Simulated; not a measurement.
Calculated with an electronic-structure code (gas phase, PBE0-D4/def2-TZVP geometries, no zero-point term in ΔE). CBS: MP2 limit from def2 TZ/QZ plus the TZ coupled-cluster correction, frozen cores. This one scheme is used for every species. DFT in def2-TZVPP. B3LYP here is the variant with VWN-RPA as its local correlation; programs differ in this. HSE06 is defined as in plane-wave codes. One conformer a species, not always the lowest.

Consider the formal hydrolysis of the Al–C bond: `O[CH2][Al]([F])[Cl]` + H₂O → `[OH][Al]([F])[Cl]` + CH₃OH.

CCSD(T)/CBS gives -150.5 kJ/mol.

Question: Another level gave -141.4 kJ/mol. Which?
A. B3LYP-D4/def2-TZVPP
B. BHLYP-D4/def2-TZVPP
C. HSE06-D4/def2-TZVPP
D. B3LYP/def2-TZVPP

Answer: C. HSE06-D4 -141.4, BHLYP-D4 -158.0, B3LYP -153.8, B3LYP-D4 -149.5 kJ/mol.

Largest T1 diagnostic among the species: 0.011.

Leaving LDA and LC-ωPBE aside and taking each functional with its dispersion term where it has one, the values, not all of them listed here, spread over 23.2 kJ/mol, from BHLYP-D4 to PBE-D4. From PBE to PBE0 (25 % exact exchange), in def2-TZVPP and without D4, ΔE moves by −6.8 kJ/mol.

CCSD(T)/CBS has its own doubt, a few kJ/mol and more with outer-core shells, so smaller differences from it don't rank the levels.

Wall-clock times of runs on species here (3 to 8 atoms): PBE0-D4/def2-TZVPP single point (4 runs), 0.2 to 4.7 s each; PBE0-D4/def2-TZVP vibrational analysis (4 runs), 0.8 s to 2.9 min each. They ran on 2 threads of AMD EPYC 7R13 or Arm Neoverse V1 (where recorded). Some hosts were shared, and the program was a development build.
